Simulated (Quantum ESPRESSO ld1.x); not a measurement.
The numbers below are computed, except where a source is named.
Problem. These are the eigenvalues of the occupied orbitals of an atom or ion with whole-number occupations (eV). Code: ld1.x of Quantum ESPRESSO 7.5. Model: Dirac Kohn-Sham, PBEsol, spin-unpolarised, spherical densities, point nucleus.

orbital  eigenvalue
1s1/2       -143259
2s1/2      -28233.4
2p1/2      -27304.3
2p3/2      -21450.6
3s1/2      -7847.43
3p1/2      -7428.96
3p3/2      -6048.57
3d3/2      -5415.74
3d5/2      -5150.84
4s1/2      -2607.66
4p1/2      -2415.26
4p3/2      -2036.25
4d3/2      -1739.69
4d5/2      -1672.02
4f5/2      -1282.46
4f7/2      -1263.38
5s1/2      -1105.51
5p1/2      -1023.26
5p3/2      -910.907
5d3/2      -786.827
5d5/2      -767.482

Which element is it, and in what charge state? The configuration may be excited. Open shells, if any, are shared by 2j + 1.

Solution. Z = 100, fermium, charge +27: Fm27+ in [Xe] 4f14 5d5. The list shows which subshells hold electrons but not how many an open one holds; the 1s level, -5264.7 hartree, gives Z - s = 102.6 by -(Z - s)^2/2, which with screening and relativity narrows Z to a few neighbours, and the depths of the outer levels then fix element, charge and occupations together.

Time and hardware: the run behind this took 0.79 s of wall time on one thread (processor not recorded).
